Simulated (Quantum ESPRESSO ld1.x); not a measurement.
Fm33+, 67 electrons, occupied as [Kr] 4d10 4f14 5s2 5p5 (the NIST ground configuration). All-electron calculation, Dirac Kohn-Sham, PBEsol, spin-unpolarised, spherical densities, point nucleus; open shells are shared between the two j in proportion to 2j + 1. Program: ld1.x of Quantum ESPRESSO 7.5.

Unscreened Slater integrals over Kohn-Sham orbitals (hartree). Large and small components are both included.

integral,value
"F0(5p3/2,5p3/2)",1.4986
"F2(5p3/2,5p3/2)",0.80301
"F0(5p3/2,5p1/2)",1.5678
"G2(5p3/2,5p1/2)",0.77297
"F0(5p3/2,5s1/2)",1.5787
"G1(5p3/2,5s1/2)",0.99178
"F0(5p3/2,4f7/2)",1.8350
"F2(5p3/2,4f7/2)",0.60007
"G2(5p3/2,4f7/2)",0.17380
"G4(5p3/2,4f7/2)",0.16635
"F0(5p3/2,4f5/2)",1.8406
"F2(5p3/2,4f5/2)",0.59309
"G2(5p3/2,4f5/2)",0.17018
"G4(5p3/2,4f5/2)",0.16295
"F0(5p1/2,5p1/2)",1.6551
"F0(5p1/2,5s1/2)",1.6685
"G1(5p1/2,5s1/2)",1.1479
"F0(5p1/2,4f7/2)",1.9874
"G4(5p1/2,4f7/2)",0.21633
"F0(5p1/2,4f5/2)",1.9941
"G2(5p1/2,4f5/2)",0.23069
"F0(5s1/2,5s1/2)",1.6826
"F0(5s1/2,4f7/2)",2.0111
"G3(5s1/2,4f7/2)",0.23547
"F0(5s1/2,4f5/2)",2.0179
"G3(5s1/2,4f5/2)",0.22950
"F0(4f7/2,4f7/2)",3.0319
"F2(4f7/2,4f7/2)",1.5926
"F4(4f7/2,4f7/2)",1.0356
"F6(4f7/2,4f7/2)",0.75649
"F0(4f7/2,4f5/2)",3.0565
"F2(4f7/2,4f5/2)",1.6021
"F4(4f7/2,4f5/2)",1.0411
"G2(4f7/2,4f5/2)",1.5826
"G4(4f7/2,4f5/2)",1.0290
"G6(4f7/2,4f5/2)",0.75155
"F0(4f5/2,4f5/2)",3.0818
"F2(4f5/2,4f5/2)",1.6127
"F4(4f5/2,4f5/2)",1.0473

Timing: the calculation behind this took 0.73 s of wall time on one thread (processor not recorded).
